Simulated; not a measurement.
Values are calculated unless marked as measured or tabulated.
All-electron atom: Cd5+ in [Kr] 4d7.

Code: a radial shooting solver on a logarithmic mesh with Libxc functionals. Model: scalar-relativistic Kohn-Sham, LDA (Slater exchange, Perdew-Wang correlation), spin-polarised, spherical densities, finite nucleus; open shells are filled with parallel spins first (spin-orbit coupling, left out, can overturn this in heavy ions); Fermi nuclear charge, rms radius 4.6087 fm.

Energy parts (eV):
| part | energy |
|---|---|
| total | -151908.337 |
| kinetic | 158034.601 |
| electron-nucleus | -364220.127 |
| Hartree | 58269.978 |
| exchange-correlation | -3992.788 |

Orbitals (lengths in bohr, moments of r in powers of bohr; r(90%) holds 90 % of the orbital's charge):
| orbital | occ. | eigenvalue (eV) | r(90%) | <1/r> |
|---|---|---|---|---|
| 1s up | 1 | -26568.14 | 0.0546 | 50.58 |
| 1s down | 1 | -26568.13 | 0.0546 | 50.58 |
| 2s up | 1 | -4010.870 | 0.204 | 11.51 |
| 2s down | 1 | -4010.127 | 0.204 | 11.51 |
| 2p up | 3 | -3609.151 | 0.187 | 11.11 |
| 2p down | 3 | -3608.560 | 0.187 | 11.11 |
| 3s up | 1 | -808.6291 | 0.528 | 4.057 |
| 3s down | 1 | -808.1126 | 0.528 | 4.058 |
| 3p up | 3 | -676.8720 | 0.538 | 3.868 |
| 3p down | 3 | -676.3130 | 0.537 | 3.868 |
| 3d up | 5 | -470.1468 | 0.529 | 3.643 |
| 3d down | 5 | -469.4104 | 0.529 | 3.644 |
| 4s up | 1 | -179.8278 | 1.25 | 1.601 |
| 4s down | 1 | -177.1938 | 1.25 | 1.603 |
| 4p up | 3 | -140.1294 | 1.37 | 1.458 |
| 4p down | 3 | -137.4731 | 1.37 | 1.459 |
| 4d up | 5 | -81.6889 | 1.69 | 1.188 |
| 4d down | 2 | -79.1396 | 1.70 | 1.183 |

The highest occupied level is 4d down at -79.140 eV. Spin moment in Bohr magnetons: 3.

The calculation behind this took 0.16 s (wall time) on one thread (processor not recorded).
